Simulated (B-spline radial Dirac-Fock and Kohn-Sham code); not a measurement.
Elastic scattering of 17.4 keV electrons by neutral roentgenium

Calculated with a radial finite-basis atomic code, using relativistic (Dirac) partial waves in the static field of the Dirac-Fock atom with Furness-McCarthy exchange, without polarisation or absorption potentials.

```csv
θ (°),dσ/dΩ (Å²/sr),Sherman function
5,5.48,0.000
10,0.711,-0.002
15,0.221,0.001
20,0.0944,0.013
25,0.0476,0.026
30,0.0278,0.026
35,0.0179,0.003
40,0.0125,-0.040
45,0.00920,-0.088
50,0.00712,-0.121
55,0.00570,-0.122
60,0.00465,-0.087
65,0.00384,-0.018
70,0.00316,0.077
75,0.00259,0.187
80,0.00210,0.301
85,0.00168,0.403
90,0.00134,0.472
95,0.00107,0.479
100,0.000880,0.387
105,0.000768,0.179
110,0.000734,-0.102
115,0.000773,-0.362
120,0.000879,-0.526
125,0.00104,-0.589
130,0.00125,-0.580
135,0.00150,-0.534
140,0.00176,-0.471
145,0.00203,-0.404
150,0.00229,-0.337
155,0.00254,-0.274
160,0.00276,-0.214
165,0.00293,-0.157
170,0.00307,-0.103
175,0.00315,-0.051
```

The total elastic cross section is 0.822 Å², the first transport cross section 0.0316 Å² and the second, weighted with (3/2) sin²θ, 0.0510 Å². The mean deflection is ⟨1 − cos θ⟩ = 0.0384, and 1.0 % of the collisions scatter beyond 90°.

On this grid of angles the cross section has a minimum near 110°.

Phase shifts modulo π (rad) for κ = −1 to −5: -1.196, -0.175, -1.498, 0.679, -0.028.
